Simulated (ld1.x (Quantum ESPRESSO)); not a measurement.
**BP86 PAW dataset for Fe, scalar-relativistic all-electron reference.**

- Element: Fe
- Generator: ld1.x (Quantum ESPRESSO) 7.5
- Type: PAW
- Functional: BP86
- Relativity: scalar-relativistic
- Frozen core: [Ne]
- Valence charge: 16
- Reference configuration: 3s2 3p6 3d6 4s2 4p0
- Partial waves: 3s (bound): rcut 1.15, rcutus 1.25 bohr; 4s (bound): rcut 1.15, rcutus 1.25 bohr; 3p (bound): rcut 1.20, rcutus 1.35 bohr; 4p (bound, empty): rcut 1.20, rcutus 1.35 bohr; 3d (bound): rcut 0.70, rcutus 0.95 bohr; 3d channel at 2 Ry: rcut 0.70, rcutus 0.95 bohr
- Local potential: all-electron potential smoothed inside 1.30 bohr (lloc = -1)
- Core correction: Bessel-smoothed model core, default radius (core density twice the valence density)
- Augmentation charge: BESSEL, radius 0.75 bohr

All-electron outer shells of the reference configuration (BP86, scalar-relativistic, ld1.x):

| shell | level (eV) | outermost node (bohr) | outermost maximum (bohr) |
| --- | --- | --- | --- |
| 2s | -820.15 | 0.08 | 0.22 |
| 2p | -698.83 | – | 0.18 |
| 3s | -94.11 | 0.33 | 0.70 |
| 3p | -60.15 | 0.30 | 0.72 |
| 3d | -7.65 | – | 0.71 |
| 4s | -5.46 | 1.00 | 2.41 |
| 4p | -1.42 | 1.10 | 3.29 |

Q: Is the overlap operator S = 1 + Σ q|β⟩⟨β| positive definite (Bessel basis up to 400 Ry)?

A: No: its lowest eigenvalue is -0.023, in the s channel, so the generalised eigenproblem breaks down once the basis is large enough.

Q: Tests: 3s2 3p6 3d6 4s1 4p0; 3s2 3p6 3d6 4s0 4p0; 3s2 3p6 3d5 4s0 4p0; 3s2 3p6 3d7 4s1 4p0; 3s2 3p6 3d5 4s2 4p0; 3s2 3p6 3d6 4s1 4p1; 3s2 3p6 3d6 4s0 4p1. Which has the largest error in its energy relative to the reference configuration, and how large is it?

A: 3s2 3p6 3d5 4s0 4p0, with -3.1 meV (all-electron minus pseudo) on +59.52 eV.

The ghost test of this file was not conclusive. Its overlap operator is not positive definite in a basis up to 400 Ry (lowest eigenvalue s -0.02), so the file is unfit for use: the generalised eigenproblem breaks down once the basis is large enough, and its test numbers describe a broken file.

The run behind this took 2.9 s on one thread (processor not recorded).
